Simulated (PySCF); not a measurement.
Ranking problems on computed properties.

All species are isolated and taken at one optimised geometry, non-relativistic unless stated. Electronic properties by PySCF.

The conformers computed, where there is a choice (atom-mapped SMILES and torsion angles):
- `[CH3:1][O:2][C:3](=[S:4])[C@H:5]([F:6])[O:7][CH3:8]`: C1–O2–C3–S4 0°, O2–C3–C5–F6 46°, C3–C5–O7–C8 -171°
- `[CH3:1][CH2:2][CH:3]1[CH2:4][CH2:5]1`: C1–C2–C3–C4 -84°
- `[CH3:1][S:2][SiH2:3][O:4][CH:5]([CH3:6])[CH3:7]`: C1–S2–Si3–O4 179°, S2–Si3–O4–C5 177°, Si3–O4–C5–C6 144°
- `[CH3:1][S:2][Si@:3]([NH2:4])([C:5]#[N:6])[CH2:7][C:8]#[N:9]`: C1–S2–Si3–N4 74°, S2–Si3–C7–C8 -167°, H–N4–Si3–S2 164°, H–N4–Si3–S2 -42°
- `[CH3:1][CH2:2][CH2:3][N:4]([CH3:5])[NH2:6]`: C1–C2–C3–N4 -57°, C2–C3–N4–C5 -72°, H–N6–N4–C3 48°, H–N6–N4–C3 -72°
- `[CH3:1][S:2][c:3]1[cH:4][n:5][c:6]([SiH3:7])[n:8][n:9]1`: C1–S2–C3–C4 180°
- `[CH3:1][C:2]([CH3:3])([CH3:4])[NH:5][NH2:6]`: C1–C2–N5–N6 57°, H–N6–N5–C2 43°, H–N6–N5–C2 -77°
- `[CH3:1][CH2:2][Si@H:3]([F:4])[S:5][SiH2:6][F:7]`: C1–C2–Si3–F4 -60°, C2–Si3–S5–Si6 169°, Si3–S5–Si6–F7 52°

Task: Rank by smallest rotational constant, highest first (GFN2-xTB).
A. `C1CCCC1`
B. `COC(=S)[C@H](F)OC`
C. `[SiH2](SC)OC(C)C`
D. `c1cnncn1`
E. `CCC1CC1`

Result: A (3.811 GHz), D (3.244 GHz), E (2.839 GHz), B (0.946 GHz), C (0.707 GHz).

Task: Rank by dipole moment, lowest first (CAM-B3LYP/def2-SVPD at GFN2-xTB geometries).
A. `CS[Si@](N)(C#N)CC#N`
B. `CCCN(C)N`
C. `n1cncnc1`
D. `N#Cc1c[nH]c(F)p1`

Result: C (0.00 D), B (1.58 D), A (4.54 D), D (5.80 D).

Task: Rank by lowest triplet excitation (Tamm–Dancoff), highest first (TDA CAM-B3LYP/def2-SVPD at GFN2-xTB geometries).
A. `C1CCCC1`
B. `CC(C)(C)NN`
C. `CS[Si@](N)(C#N)CC#N`
D. `CCCN(C)N`
E. `N#Cc1pc(F)[nH]c1`
F. `n1cncnc1`
G. `CSc1cnc([SiH3])nn1`

Result: A (8.25 eV), B (6.02 eV), D (5.86 eV), C (5.17 eV), F (4.22 eV), E (3.51 eV), G (2.57 eV).

Task: Rank by electronic spatial extent ⟨r²⟩ about the centre of nuclear charge, lowest first (CAM-B3LYP/def2-SVPD at GFN2-xTB geometries).
A. `CCCN(C)N`
B. `CC[Si@H](F)S[SiH2]F`
C. `CC(C)(C)NN`
D. `c1ncncn1`
E. `N#Cc1c[nH]c(F)p1`
F. `CS[Si@](N)(C#N)CC#N`
G. `C1CCCC1`
H. `CSC1=NN=C([SiH3])N=C1`

Result: D (382 bohr²), G (409 bohr²), C (643 bohr²), A (729 bohr²), E (1093 bohr²), B (1735 bohr²), F (1772 bohr²), H (2086 bohr²).

Task: Rank by lowest singlet excitation, lowest first (TDDFT CAM-B3LYP/def2-SVPD at GFN2-xTB geometries).
A. `N#Cc1c[nH]c(F)p1`
B. `n1cc(nnc1[SiH3])SC`
C. `CCCN(C)N`
D. `CC[Si@H](F)S[SiH2]F`

Result: B (3.24 eV), A (5.42 eV), C (6.11 eV), D (6.29 eV).

Task: Give the two extremes of that set as wavelengths.

Result: `CSc1cnc([SiH3])nn1`: 383 nm; `CC[Si@H](F)S[SiH2]F`: 197 nm.

Task: Rank by static isotropic polarisability, highest first (CAM-B3LYP/def2-SVPD at GFN2-xTB geometries).
A. `CSc1cnc([SiH3])nn1`
B. `c1ncncn1`
C. `C(C#N)[Si@@](N)(C#N)SC`
D. `p1c(C#N)c[nH]c1F`
E. `CC[Si@H](F)S[SiH2]F`
F. `C1CCCC1`

Result: A (118.4 au), C (104.6 au), E (94.9 au), D (80.1 au), F (57.2 au), B (49.3 au).

Wall times: TDDFT B3LYP/def2-SVPD (4 runs, 9 to 19 atoms), 10 to 96 s each; TDDFT CAM-B3LYP/def2-SVPD (8 runs, 9 to 18 atoms), 15 s to 2.7 min each. They ran on one thread of various Arm Neoverse and Intel Xeon processors (where recorded). This isn't a like-for-like benchmark. Some hosts were shared, so the times are rough.
